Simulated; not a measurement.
Calculation: frozen-core CCSD(T)/aug-cc-pVTZ // B3LYP-D3(BJ)/def2-SVPD.

Input:
```yaml
crystal:
  periodic: [false, false, false]
  atoms:
    - { symbol: F, position_ang: [1.199591, -0.254395, -0.000004] }
    - { symbol: B, position_ang: [-0.000717, 0.512144, -0.000001] }
    - { symbol: F, position_ang: [-1.198874, -0.25775, 0.000005] }
basis:
  gaussian: { orbitals: aug-cc-pVTZ }
correlation:
  method: ccsd_t
total_charge: -1
magnetization:
  spin_polarized: true
  initial_magnetization: 2
```

Output:

```
WARN dft: RAYON_NUM_THREADS=2 ignored (pool sized by the plan → 2); use --threads N
Functional definition: HF
858 factors; integrals over basis functions are off by at most 5.9e-4 eV
mean field evaluation 1: about -6082.4453 eV, gradient 2.2e1 eV
mean field evaluation 2: about -6082.4473 eV, gradient 2.2e1 eV
mean field evaluation 4: about -6085.6556 eV, gradient 3.2e0 eV
mean field evaluation 8: about -6085.9030 eV, gradient 3.5e-1 eV
mean field evaluation 16: about -6085.9289 eV, gradient 2.5e-5 eV
mean field evaluation 32: about -6085.9288 eV, gradient 2.9e-2 eV
mean field evaluation 64: about -6085.4122 eV, gradient 3.9e-4 eV
mean field evaluation 96: about -6085.9275 eV, gradient 1.8e-1 eV
mean field evaluation 128: about -6085.9276 eV, gradient 1.2e-1 eV
mean field evaluation 160: about -6085.4122 eV, gradient 1.7e-5 eV
mean field evaluation 192: about -6085.5052 eV, gradient 7.6e-1 eV
mean field evaluation 224: about -6085.2904 eV, gradient 4.9e-1 eV
mean field evaluation 256: about -6082.3964 eV, gradient 4.2e-1 eV
mean field evaluation 288: about -6085.4906 eV, gradient 9.7e-3 eV
mean field evaluation 320: about -6085.4122 eV, gradient 6.2e-3 eV
mean field evaluation 352: about -6082.3917 eV, gradient 9.2e-2 eV
mean field evaluation 384: about -6085.8749 eV, gradient 4.7e-1 eV
mean field evaluation 416: about -6085.1026 eV, gradient 6.9e-2 eV
mean field evaluation 448: about -6082.3566 eV, gradient 1.5e-1 eV
mean field evaluation 480: about -6082.3927 eV, gradient 4.1e-2 eV
mean field evaluation 512: about -6085.5656 eV, gradient 3.8e-1 eV
mean field evaluation 544: about -6085.1691 eV, gradient 3.0e0 eV
mean field evaluation 576: about -6082.3926 eV, gradient 6.4e-3 eV
mean field -6085.92887069 eV, -223.6537608070 hartree, gradient 3.1e-6 eV, S^2 2.002804; 19 other end points of the search recorded, 0 dependent functions left out
determinant -6085.92887069 eV, -223.6537608070 hartree, with singles and doubles -6102.33201555 eV, -224.2565652623 hartree
determinant -6085.49065784 eV, -223.6376567818 hartree, with singles and doubles -6101.63233110 eV, -224.2308523330 hartree
determinant -6085.41220485 eV, -223.6347736875 hartree, with singles and doubles -6101.61845480 eV, -224.2303423885 hartree
determinant -6085.10184045 eV, -223.6233680064 hartree, with singles and doubles -6101.40383385 eV, -224.2224552139 hartree
determinant -6084.66977511 eV, -223.6074898981 hartree, with singles and doubles -6101.13776098 eV, -224.2126772163 hartree
3 core orbitals not correlated
reference -6085.92887069 eV, -223.6537608070 hartree; 10, 8 occupied and 125, 127 virtual orbitals, 858 factors
second order -16.36124572 eV of doubles, -0.00000000 eV of singles
cycle   1  -16.34147196 eV  change    -1.3e0 eV  update   3.0e-2
cycle   2  -16.38899182 eV  change   -4.8e-2 eV  update   9.0e-3
cycle   3  -16.39143645 eV  change   -2.4e-3 eV  update   5.9e-3
cycle   4  -16.39258035 eV  change   -1.1e-3 eV  update   3.1e-3
cycle   5  -16.39346071 eV  change   -8.8e-4 eV  update   2.0e-3
cycle   6  -16.39346298 eV  change   -2.3e-6 eV  update   1.3e-3
cycle   7  -16.39321137 eV  change    2.5e-4 eV  update   5.1e-4
cycle   8  -16.39305681 eV  change    1.5e-4 eV  update   2.0e-4
cycle   9  -16.39301122 eV  change    4.6e-5 eV  update   9.4e-5
cycle  10  -16.39297384 eV  change    3.7e-5 eV  update   3.5e-5
cycle  11  -16.39297442 eV  change   -5.8e-7 eV  update   1.4e-5
perturbative correction -0.56966827 eV, -0.0209349227 hartree
Total energy: -6102.89151337 eV, -224.2771264281 hartree
```

Cost: roughly 100 core-seconds.
